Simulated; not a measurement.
Ionisation of neutral protactinium, [Rn] 5f2 6d1 7s2, to [Rn] 5f2 7s2 as the strength of local exchange is varied. Method: scalar-relativistic Kohn-Sham, Slater X-alpha exchange (alpha = 2/3 is LDA exchange), no correlation, spin-unpolarised, spherical densities, point nucleus; computed with a radial shooting solver on a logarithmic mesh with Libxc functionals.

alpha  E(Pa) (hartree)  exchange (hartree)  IE (eV)  -e of the level emptied (eV)  <r> of it (bohr)
0.563      -27113.8583           -370.1279    3.834                    1.078 (6d)             3.655
0.614      -27147.6702           -404.1722    4.165                    1.316 (6d)             3.552
0.667      -27182.8538           -439.6404    4.528                    1.594 (6d)             3.451
0.861      -27312.0349           -570.2411    6.007                    2.794 (6d)             3.145
0.983      -27393.5900           -652.9940    7.044                    3.675 (6d)             2.992

NIST Atomic Spectra Database: 5.9 +/- 0.12 eV (semi-empirical). The Delta-SCF value meets it near alpha = 0.85. Spin polarisation and multiplet splitting are left out, so open shells lie too high by an amount that depends on their filling. Spin-orbit splitting is averaged out at the scalar-relativistic level.

Beside tabulated values, note that spin-unpolarised runs miss the spin-polarisation part of the exchange energy of open shells, and scalar-relativistic runs lack spin-orbit coupling.

Run times: 10 timed runs behind this needed 0.14 to 0.31 s of wall time each (median 0.15 s), on one thread (processor not recorded).
